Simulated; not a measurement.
```yaml
crystal:
  periodic: [false, false, false]
  atoms:
    - {symbol: Cd, position_ang: [0.774743, -1.651439, 1.753200]}
    - {symbol: Cd, position_ang: [-2.248212, -1.030806, -0.126242]}
    - {symbol: Cd, position_ang: [0.893459, -1.307907, -1.882061]}
    - {symbol: Cd, position_ang: [0.497851, 3.334336, 0.217919]}
    - {symbol: Te, position_ang: [-0.438095, -3.137692, -0.248605]}
    - {symbol: Te, position_ang: [0.126454, 0.707658, 0.086205]}
    - {symbol: Br, position_ang: [0.843870, 5.722729, 0.347400]}
    - {symbol: Br, position_ang: [-4.552038, -0.210679, -0.117258]}
    - {symbol: Br, position_ang: [2.169938, -0.921986, -3.933606]}
    - {symbol: Br, position_ang: [1.932030, -1.504213, 3.903047]}
basis:
  gaussian: {orbitals: def2-TZVP}
magnetization: {spin_polarized: true, initial_magnetization: 2}
hamiltonian: {xc: pbe0, dispersion: d4}
scf: {omitted_lower_state_checks: [starts]}
output: {orbitals: {seedname: orbitals}}
```

```sh
$ dft run in.yaml --threads 6 --pin off --events-out ev --progress --plain --max-ram 7833MiB
```

Task: Does this run fit into the memory that it is given?

Result: No. It has 452 basis functions, and the program plans for 11 GiB where 8 GiB are given.

Time and hardware: the PBE0-D4/def2-TZVP single point behind this (10 atoms in its input) lasted 4.9 s of wall time on 6 threads of Intel Xeon at 2.7 GHz. The host was shared, so the time is rough. The program was a development build.
